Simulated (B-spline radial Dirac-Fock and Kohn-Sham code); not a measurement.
**What relativity does to the binding energies of Th³⁶⁺**

System: Th³⁶⁺ in the configuration 1s2 2s2 2p6 3s2 3p6 3d10 4s2 4p6 4d10 4f8.

Both columns are ΔSCF binding energies of the configuration average from a radial finite-basis atomic code: non-relativistic Hartree-Fock with a point nucleus, and Dirac-Fock with a finite nucleus and the Coulomb interaction alone, averaged over the two j levels with weights 2j+1.

```
shell  Hartree-Fock (eV)  Dirac-Fock (eV)  shift (eV)  shift (%)
   1s            97851.2         111662.9   +13811.72     +14.12
   2s            18091.0          21897.7    +3806.65     +21.04
   2p            17507.3          18825.8    +1318.49      +7.53
   3s             5516.8           6511.1     +994.30     +18.02
   3p             5235.4           5626.2     +390.76      +7.46
   3d             4717.8           4705.7      -12.11      -0.26
   4s             2243.6           2543.6     +299.98     +13.37
   4p             2112.3           2233.9     +121.63      +5.76
   4d             1870.9           1876.8       +5.87      +0.31
   4f             1559.3           1538.3      -21.01      -1.35
```

Relativity binds 1s, 2s, 2p, 3s, 3p, 4s, 4p, 4d more strongly, among those listed most of all 2s in relative terms, and 3d, 4f more weakly, because the contracted s and p shells screen the nucleus better.

Values without a named source are computed, but for edge energies of neutral atoms, which are taken from tables.
